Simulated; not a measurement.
Values are calculated unless marked as measured or tabulated.
Species: Cs4+. Configuration: [Kr] 4d10 5s2 5p3 (the NIST ground configuration).

Level of theory: Dirac Kohn-Sham, PBE, spin-unpolarised, spherical densities, point nucleus; open shells fill j = l - 1/2 first (a radial shooting solver on a logarithmic mesh with Libxc functionals).

Energy parts (eV):
part                      energy
total                 -211879.44
kinetic                225660.58
electron-nucleus      -513062.74
Hartree                 80728.78
exchange-correlation    -5206.06

Orbitals (lengths in bohr, moments of r in powers of bohr; r(max) is where P^2 peaks; r(90%) holds 90 % of the orbital's charge):
[
 {"orbital": "1s1/2", "occ.": "2", "eigenvalue (eV)": "-35816.09", "<1/r>": "59.41", "<r^4>": "2.245e-06", "r(90%)": "0.0470", "r(max)": "0.01678", "small-component weight": "4.12e-02"},
 {"orbital": "2s1/2", "occ.": "2", "eigenvalue (eV)": "-5652.898", "<1/r>": "13.92", "<r^4>": "0.0003768", "r(90%)": "0.173", "r(max)": "0.09502", "small-component weight": "8.86e-03"},
 {"orbital": "2p1/2", "occ.": "2", "eigenvalue (eV)": "-5320.472", "<1/r>": "13.90", "<r^4>": "0.0002392", "r(90%)": "0.154", "r(max)": "0.07270", "small-component weight": "8.90e-03"},
 {"orbital": "2p3/2", "occ.": "4", "eigenvalue (eV)": "-4968.177", "<1/r>": "12.73", "<r^4>": "0.0002913", "r(90%)": "0.162", "r(max)": "0.07767", "small-component weight": "8.41e-03"},
 {"orbital": "3s1/2", "occ.": "2", "eigenvalue (eV)": "-1209.699", "<1/r>": "4.990", "<r^4>": "0.01584", "r(90%)": "0.439", "r(max)": "0.2727", "small-component weight": "2.66e-03"},
 {"orbital": "3p1/2", "occ.": "2", "eigenvalue (eV)": "-1070.890", "<1/r>": "4.901", "<r^4>": "0.01495", "r(90%)": "0.434", "r(max)": "0.2592", "small-component weight": "2.60e-03"},
 {"orbital": "3p3/2", "occ.": "4", "eigenvalue (eV)": "-1003.365", "<1/r>": "4.612", "<r^4>": "0.01738", "r(90%)": "0.450", "r(max)": "0.2702", "small-component weight": "2.47e-03"},
 {"orbital": "3d3/2", "occ.": "4", "eigenvalue (eV)": "-759.5832", "<1/r>": "4.470", "<r^4>": "0.01379", "r(90%)": "0.426", "r(max)": "0.2186", "small-component weight": "2.35e-03"},
 {"orbital": "3d5/2", "occ.": "6", "eigenvalue (eV)": "-745.2472", "<1/r>": "4.396", "<r^4>": "0.01445", "r(90%)": "0.431", "r(max)": "0.2217", "small-component weight": "2.31e-03"},
 {"orbital": "4s1/2", "occ.": "2", "eigenvalue (eV)": "-263.0958", "<1/r>": "2.036", "<r^4>": "0.4324", "r(90%)": "0.999", "r(max)": "0.6427", "small-component weight": "7.90e-04"},
 {"orbital": "4p1/2", "occ.": "2", "eigenvalue (eV)": "-213.2493", "<1/r>": "1.930", "<r^4>": "0.5230", "r(90%)": "1.05", "r(max)": "0.6565", "small-component weight": "7.26e-04"},
 {"orbital": "4p3/2", "occ.": "4", "eigenvalue (eV)": "-199.4405", "<1/r>": "1.836", "<r^4>": "0.6064", "r(90%)": "1.09", "r(max)": "0.6806", "small-component weight": "6.85e-04"},
 {"orbital": "4d3/2", "occ.": "4", "eigenvalue (eV)": "-118.3144", "<1/r>": "1.606", "<r^4>": "1.036", "r(90%)": "1.25", "r(max)": "0.7153", "small-component weight": "5.45e-04"},
 {"orbital": "4d5/2", "occ.": "6", "eigenvalue (eV)": "-116.0085", "<1/r>": "1.583", "<r^4>": "1.087", "r(90%)": "1.26", "r(max)": "0.7234", "small-component weight": "5.35e-04"},
 {"orbital": "5s1/2", "occ.": "2", "eigenvalue (eV)": "-65.7422", "<1/r>": "0.8057", "<r^4>": "12.96", "r(90%)": "2.34", "r(max)": "1.504", "small-component weight": "1.77e-04"},
 {"orbital": "5p1/2", "occ.": "2", "eigenvalue (eV)": "-52.1984", "<1/r>": "0.7212", "<r^4>": "19.84", "r(90%)": "2.61", "r(max)": "1.645", "small-component weight": "1.46e-04"},
 {"orbital": "5p3/2", "occ.": "1", "eigenvalue (eV)": "-50.0396", "<1/r>": "0.6933", "<r^4>": "22.62", "r(90%)": "2.69", "r(max)": "1.703", "small-component weight": "1.38e-04"},
 {"orbital": "5d3/2", "occ.": "0", "eigenvalue (eV)": "-31.0976", "<1/r>": "0.5336", "<r^4>": "63.71", "r(90%)": "3.50", "r(max)": "2.139", "small-component weight": "8.80e-05"},
 {"orbital": "5d5/2", "occ.": "0", "eigenvalue (eV)": "-30.8231", "<1/r>": "0.5287", "<r^4>": "65.84", "r(90%)": "3.53", "r(max)": "2.160", "small-component weight": "8.69e-05"},
 {"orbital": "4f5/2", "occ.": "0", "eigenvalue (eV)": "-30.6443", "<1/r>": "0.9660", "<r^4>": "13.33", "r(90%)": "2.36", "r(max)": "0.8871", "small-component weight": "2.20e-04"},
 {"orbital": "4f7/2", "occ.": "0", "eigenvalue (eV)": "-30.4851", "<1/r>": "0.9590", "<r^4>": "13.67", "r(90%)": "2.38", "r(max)": "0.8937", "small-component weight": "2.18e-04"},
 {"orbital": "6s1/2", "occ.": "0", "eigenvalue (eV)": "-26.6256", "<1/r>": "0.3886", "<r^4>": "217.1", "r(90%)": "4.70", "r(max)": "3.259", "small-component weight": "5.72e-05"},
 {"orbital": "6p1/2", "occ.": "0", "eigenvalue (eV)": "-22.2480", "<1/r>": "0.3506", "<r^4>": "334.8", "r(90%)": "5.25", "r(max)": "3.626", "small-component weight": "4.89e-05"},
 {"orbital": "6p3/2", "occ.": "0", "eigenvalue (eV)": "-21.6401", "<1/r>": "0.3416", "<r^4>": "368.5", "r(90%)": "5.37", "r(max)": "3.721", "small-component weight": "4.72e-05"}
]

The highest occupied level is 5p3/2 at -50.040 eV. For comparison, the ionisation energy in NIST's Atomic Spectra Database is 56 eV (theoretical). In exact Kohn-Sham theory the highest level is minus the ionisation energy, but local and semilocal functionals leave it too shallow, through self-interaction and a potential that decays too fast; potentials with the right tail come closer. The density falls to 0.001 e/bohr^3 at r = 3.41 bohr.

Beside tabulated values, note that spin-unpolarised runs miss the spin-polarisation part of the exchange energy of open shells.

The run behind this needed 0.14 s of wall time on one thread (processor not recorded).
